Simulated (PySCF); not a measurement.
# `C=C/C=C/S(C)(=O)=O`, C₅H₈O₂S

Geometry:
| atom | x (Å) | y (Å) | z (Å) |
| --- | --- | --- | --- |
| C1 | 3.107 | -0.948 | 0.767 |
| C2 | 2.267 | -0.216 | 0.041 |
| C3 | 0.843 | -0.460 | 0.006 |
| C4 | -0.035 | 0.230 | -0.711 |
| S5 | -1.763 | -0.212 | -0.642 |
| C6 | -2.503 | 1.158 | 0.297 |
| O7 | -1.906 | -1.418 | 0.129 |
| O8 | -2.302 | -0.188 | -1.975 |
| H9 | 4.165 | -0.756 | 0.780 |
| H10 | 2.757 | -1.770 | 1.370 |
| H11 | 2.631 | 0.603 | -0.565 |
| H12 | 0.461 | -1.274 | 0.610 |
| H13 | 0.200 | 1.042 | -1.376 |
| H14 | -2.015 | 1.199 | 1.262 |
| H15 | -3.559 | 0.948 | 0.413 |
| H16 | -2.357 | 2.072 | -0.263 |

Theory: PySCF 2.14.0, quadratic response CAM-B3LYP/aug-cc-pVDZ first hyperpolarisability, Taylor convention, gas phase. Geometry: GFN2-xTB.

Q: Give the tensor of the second harmonic β(−2ω;ω,ω) at 800 nm in the axes of these coordinates.

A: In au, Taylor convention; rows are the first index (the induced dipole):
```csv
,xx,yy,zz,xy,xz,yz
x,+135.9,-27.8,-68.0,-8.2,-35.7,+18.7
y,-18.3,-66.8,-24.8,-24.1,+17.6,-17.8
z,-22.5,-19.9,-84.0,+17.5,-60.6,-27.8
```
Norm of βᵢ = ⅓ Σⱼ (βᵢⱼⱼ + βⱼᵢⱼ + βⱼⱼᵢ): 176.7 au, hyper-Rayleigh value 85.6 au.

The PySCF run behind this (16 atoms in its input) needed 63 s on one thread of Arm Neoverse V2, with a peak memory of 1.3 GiB. The host was shared with other jobs.
